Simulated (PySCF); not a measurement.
Species: C3H7FTe.
Structure used (PBE0-D3(BJ)/def2-SVP), in Å, numbered top down from 1:
```xyz
12
C3H7FTe angstrom
C      2.3802    0.5498    0.1895
Te     0.4845    1.5664    0.1954
C     -0.5936   -0.3198    0.3907
C     -2.0802   -0.1035    0.4872
F     -0.1408   -0.9893    1.4994
H      2.5513    0.0567   -0.7755
H      3.1657    1.2937    0.3745
H      2.3605   -0.1820    1.0067
H     -0.3249   -0.9211   -0.4930
H     -2.4638    0.3775   -0.4243
H     -2.5859   -1.0743    0.6080
H     -2.3322    0.5248    1.3542
```

Method: PBE0-D3(BJ)/def2-SVP geometry optimisation, gas phase, def2 core potentials past Kr in PySCF 2.14.0.

Take the most abundant isotopes and a rigid rotor. The values belong to one conformer with, in the numbering `[CH3:1][Te:2][C@H:3]([CH3:4])[F:5]`, C1–Te2–C3–C4 178°.

Give the principal moments of inertia and the rotational constants in MHz.

Ia = 120.19, Ib = 270.15, Ic = 364.27 u·Å²; 505379 MHz·u·Å²/I gives A = 4205, B = 1871, C = 1387 MHz.

What kind of rotor is it?

An asymmetric top: κ = (2 × 1871 − 4205 − 1387)/(4205 − 1387) = -0.66.

What does the inertial defect say?

Not planar: Δ = Ic − Ia − Ib = -26.07 u·Å². For a rigid frame Δ = −2 Σ m c², so Σ m c² = 13.03 u·Å² lies off the ab plane: 5.81 from hydrogen and 7.23 from heavier atoms. The atom farthest from that plane is 1.44 Å away.

Give the other two planar moments, Paa and Pbb, and the rms extents of the mass along the axes.

Paa = Σ m a² = (Ib + Ic − Ia)/2 = 257.12 and Pbb = Σ m b² = (Ia + Ic − Ib)/2 = 107.15 u·Å². With the mass M = 191.96 u, the rms extents √(P/M) along a, b and c are 1.16, 0.75, 0.26 Å.

List the rotational levels J(Ka,Kc) to J = 4 (MHz).

Above 0(0,0):
J = 1: 1(0,1) 3258, 1(1,1) 5592, 1(1,0) 6076
J = 2: 2(0,2) 9707, 2(1,2) 11625, 2(1,1) 13075, 2(2,1) 20078, 2(2,0) 20145
J = 3: 3(0,3) 19219, 3(1,3) 20635, 3(1,2) 23529, 3(2,2) 29852, 3(2,1) 30181, 3(3,1) 42770, 3(3,0) 42776
J = 4: 4(0,4) 31643, 4(1,4) 32581, 4(1,3) 37374, 4(2,3) 42831, 4(2,2) 43769, 4(3,2) 55922, 4(3,1) 55963, 4(4,1) 73847, 4(4,0) 73847

Predict some low-J microwave lines.

The dipole components are |μa| = 0.20 D, |μb| = 0.23 D, |μc| = 1.16 D. The squared components, which scale the intensities, stand as 0.03 : 0.04 : 1.00 (a : b : c). Some lines, for components of 0.1 D or more:

| type | branch | J(Ka,Kc) | MHz | lower level (cm⁻¹) |
| --- | --- | --- | --- | --- |
| a | Q | 1(1,0) ← 1(1,1) | 483 | 0.187 |
| c | Q | 2(1,2) ← 2(0,2) | 1918 | 0.324 |
| c | Q | 1(1,1) ← 1(0,1) | 2334 | 0.109 |
| b | Q | 1(1,0) ← 1(0,1) | 2817 | 0.109 |
| a | R | 1(0,1) ← 0(0,0) | 3258 | 0.000 |
| b | Q | 2(1,1) ← 2(0,2) | 3368 | 0.324 |
| b | R | 2(0,2) ← 1(1,1) | 4114 | 0.187 |
| b | R | 1(1,1) ← 0(0,0) | 5592 | 0.000 |
| a | R | 2(1,2) ← 1(1,1) | 6033 | 0.187 |
| c | R | 1(1,0) ← 0(0,0) | 6076 | 0.000 |
| a | R | 2(0,2) ← 1(0,1) | 6449 | 0.109 |
| a | R | 2(1,1) ← 1(1,0) | 7000 | 0.203 |
| c | Q | 2(2,1) ← 2(1,1) | 7002 | 0.436 |
| b | Q | 2(2,0) ← 2(1,1) | 7070 | 0.436 |
| b | R | 2(1,2) ← 1(0,1) | 8367 | 0.109 |
| b | Q | 2(2,1) ← 2(1,2) | 8452 | 0.388 |
| c | R | 2(1,1) ← 1(0,1) | 9817 | 0.109 |
| b | R | 2(2,1) ← 1(1,0) | 14002 | 0.203 |
| c | R | 2(2,0) ← 1(1,0) | 14070 | 0.203 |
| c | R | 2(2,1) ← 1(1,1) | 14485 | 0.187 |
| b | R | 2(2,0) ← 1(1,1) | 14553 | 0.187 |

Estimate the classical rotational partition function at 50 K, 100 K and 298.15 K.

Point group C1, symmetry number σ = 1; q = (√π/σ)·√((kT/h)³/(ABC)), k/h = 20836.6 MHz/K: 18000 at 50 K, 51000 at 100 K, 263000 at 298.15 K.

No PBE0-D3(BJ)/def2-SVP frequencies stand behind this structure, so it isn't proved a minimum. Zero-point vibration and centrifugal distortion are left out. A rigid rotor knows nothing of internal rotation, which can split or shift real lines.

Hardware: an Arm Neoverse V2 with one thread, shared host. Cost: 41 s, 0.48 GiB resident at most. This is the geometry optimisation.
